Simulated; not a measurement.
Basis sets compared for Ag(NCMe)Cl (C₂H₃AgClN). Charge 0, multiplicity 1. Geometry r2SCAN-D4/def2-SVP. The program on 2 threads of Intel Xeon 6975P-C on a shared host; times are rough, and most runs start from earlier orbitals.

```xyz
8

Ag   -0.9292   -1.4206    2.2775
C     0.1186    0.1820   -0.2949
C     0.5927    0.9061   -1.4535
Cl   -1.6694   -2.5528    4.1026
N    -0.2610   -0.3987    0.6338
H     1.3156    0.2920   -2.0113
H     1.0843    1.8390   -1.1392
H    -0.2515    1.1528   -2.1149
```

In the def2 sets Ag takes a core potential; there is no spin–orbit coupling.

Binding counts from free atoms (Ag doublet, C triplet, Cl doublet, N quartet, H doublet) in the same basis, without a counterpoise term.

```
           level  functions  energy (Eh)  HOMO (eV)  LUMO (eV)  binding per atom (eV)  wall time
 PBE-D4/def2-SVP        106    -739.4006      -5.31      -1.86                   4.06     0.85 s
PBE0-D4/def2-SVP        106    -739.4258      -6.47      -0.91                   3.93      1.4 s
```

Task: Estimate the rows for PBE-D4/def2-TZVP (with forces), PBE0-D4/def2-TZVP.

Result: 
```
                         level  functions  energy (Eh)  HOMO (eV)  LUMO (eV)  binding per atom (eV)  wall time
PBE-D4/def2-TZVP (with forces)        188    -739.7469      -5.51      -1.99                   4.02      1.9 s
             PBE0-D4/def2-TZVP        188    -739.7672      -6.68      -1.01                   3.90      2.1 s
```
